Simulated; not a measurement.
Results of a calculation; reference values are marked as such.
Fl, 114 electrons, occupied as [Rn] 5f14 6d8 7s2 7p2 7d2 (a chosen configuration; the ground configuration is not known).

Level of theory: scalar-relativistic Kohn-Sham, r2SCAN, spin-polarised, spherical densities, finite nucleus; open shells are filled with parallel spins first (spin-orbit coupling, left out, can overturn this in heavy ions); meta-GGA in the generalised Kohn-Sham scheme; Fermi nuclear charge, rms radius 6.1 fm (estimated from 0.836 A^(1/3) + 0.57 fm) (a radial shooting solver on a logarithmic mesh with Libxc functionals).

Energy parts (hartree):
part                        energy
total                  -49235.5937
kinetic                 66243.3375
electron-nucleus      -132115.9377
Hartree                 17341.8118
exchange-correlation     -704.8052

Orbitals (lengths in bohr, moments of r in powers of bohr):
| orbital | occ. | eigenvalue (hartree) | <r> |
|---|---|---|---|
| 1s up | 1 | -7424.926 | 0.009467 |
| 1s down | 1 | -7424.925 | 0.009467 |
| 2s up | 1 | -1527.559 | 0.03978 |
| 2s down | 1 | -1527.553 | 0.03978 |
| 2p up | 3 | -1132.195 | 0.04059 |
| 2p down | 3 | -1132.189 | 0.04059 |
| 3s up | 1 | -412.4888 | 0.1041 |
| 3s down | 1 | -412.4870 | 0.1041 |
| 3p up | 3 | -307.0993 | 0.1145 |
| 3p down | 3 | -307.0975 | 0.1145 |
| 3d up | 5 | -245.3871 | 0.1060 |
| 3d down | 5 | -245.3830 | 0.1060 |
| 4s up | 1 | -119.7399 | 0.2221 |
| 4s down | 1 | -119.7350 | 0.2221 |
| 4p up | 3 | -85.62105 | 0.2507 |
| 4p down | 3 | -85.61782 | 0.2507 |
| 4d up | 5 | -62.06624 | 0.2593 |
| 4d down | 5 | -62.06176 | 0.2593 |
| 4f up | 7 | -40.56335 | 0.2458 |
| 4f down | 7 | -40.55848 | 0.2458 |
| 5s up | 1 | -32.14014 | 0.4384 |
| 5s down | 1 | -32.12579 | 0.4385 |
| 5p up | 3 | -20.81861 | 0.5087 |
| 5p down | 3 | -20.80717 | 0.5088 |
| 5d up | 5 | -12.16111 | 0.5719 |
| 5d down | 5 | -12.15087 | 0.5718 |
| 6s up | 1 | -6.62751 | 0.8851 |
| 6s down | 1 | -6.59377 | 0.8828 |
| 5f up | 7 | -4.25183 | 0.6720 |
| 5f down | 7 | -4.23607 | 0.6707 |
| 6p up | 3 | -3.48025 | 1.101 |
| 6p down | 3 | -3.42174 | 1.097 |
| 6d up | 5 | -1.15606 | 1.474 |
| 6d down | 3 | -1.08101 | 1.463 |
| 7s up | 1 | -0.99033 | 2.029 |
| 7s down | 1 | -0.90075 | 2.000 |
| 7p up | 2 | -0.38702 | 2.855 |
| 7p down | 0 | -0.27332 | 2.826 |
| 7d up | 2 | -0.04593 | 5.935 |

The highest occupied level is 7d up at -1.250 eV. The configuration is held as typed, so some empty levels lie below it. Summed over all electrons, <r^2> = 155.0 bohr^2, which gives a Langevin (diamagnetic) susceptibility term of -123 x 10^-6 cm^3/mol. The density falls to 0.001 e/bohr^3 at r = 5.57 bohr.

Cost: the calculation behind this took 0.33 s on one thread (processor not recorded).
